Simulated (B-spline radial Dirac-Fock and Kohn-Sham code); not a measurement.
Magnetic form factor of the 6d shell of Sg³⁺

System: seaborgium as Sg³⁺, [Rn] 5f14 6d3 (predicted ground configuration).

Calculated with a radial B-spline solver, using Dirac-Fock orbitals of the configuration average with a finite nucleus. ⟨j_K⟩ is the integral of the 6d radial density with the spherical Bessel function j_K(4πsr), s = sin θ/λ.

```tsv
s (Å⁻¹)	⟨j0⟩	⟨j2⟩	⟨j4⟩
0	1.0000	0.0000	0.0000
0.04	0.9485	0.0204	0.0002
0.05	0.9207	0.0312	0.0004
0.07	0.8502	0.0579	0.0014
0.08	0.8088	0.0732	0.0024
0.1	0.7168	0.1058	0.0053
0.13	0.5667	0.1542	0.0133
0.16	0.4175	0.1946	0.0257
0.2	0.2425	0.2272	0.0479
0.25	0.0848	0.2298	0.0787
0.32	-0.0231	0.1819	0.1117
0.4	-0.0422	0.1043	0.1212
0.5	-0.0128	0.0310	0.0983
0.62	0.0170	-0.0050	0.0551
0.78	0.0216	-0.0046	0.0137
0.98	0.0068	0.0086	-0.0023
1.22	-0.0024	0.0107	0.0016
1.53	0.0002	0.0032	0.0069
```

Radial moments of the shell: ⟨r²⟩ = 4.474, ⟨r⁴⟩ = 31.83, ⟨r⁶⟩ = 338.8 in powers of bohr.
